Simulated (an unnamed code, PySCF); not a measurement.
C2H6AlNO, neutral, multiplicity 1. Atoms are numbered in the order given.

```xyz
11

Al    -1.5759     0.3560    -0.0274
H     -2.1479    -0.7748     0.9613
H     -1.9553     0.3514    -1.5980
O     -1.2950     1.8953     0.7517
H     -1.2457     2.6941     0.2041
C      2.7180    -1.4824    -0.2745
C      1.3953    -0.8910    -0.2313
N      0.3319    -0.4159    -0.1909
H      3.4491    -0.8064     0.2119
H      3.0272    -1.6505    -1.3253
H      2.7163    -2.4531     0.2604
```

Geometry optimised at PBE-D3(BJ)/def2-SVP. The structure was generated by enumeration; whether it is a known compound was not checked.

Vertical ionisation energy (IE) and electron affinity (EA) in eV. Rows of orbital energies are one-electron estimates. Where ΔSCF, EOM or ADC give a negative EA the extra electron is unbound and the value depends on the basis.

| level | IE | EA |
|---|---|---|
| −ε(HOMO), −ε(LUMO), PBE0/def2-TZVP (PySCF) | 7.01 | 0.98 |
| −ε(HOMO), −ε(LUMO), PBE/def2-TZVP (PySCF) | 5.74 | 2.03 |
| ΔSCF, CAM-B3LYP/def2-SVPD (unnamed code), final states of multiplicity 2 and 2 | 9.46 | -0.83 |
| ΔSCF, PBE/def2-SVPD (unnamed code), final states of multiplicity 2 and 2 | … | … |

**Question.** What belongs in the gaps? (Estimate from the structure and the level; the computed values follow.)

**Answer.** 
- ΔSCF, PBE/def2-SVPD (unnamed code), final states of multiplicity 2 and 2, IE: 8.89
- ΔSCF, PBE/def2-SVPD (unnamed code), final states of multiplicity 2 and 2, EA: -0.56

**Question.** What vertical singlet–triplet gap does ΔSCF give with CAM-B3LYP/def2-SVPD (unnamed code) and with PBE/def2-SVPD (unnamed code)? (An estimate is asked for; the answer gives what the named calculation found.)

**Answer.** 5.89 and 5.05 eV (triplet above singlet where positive).
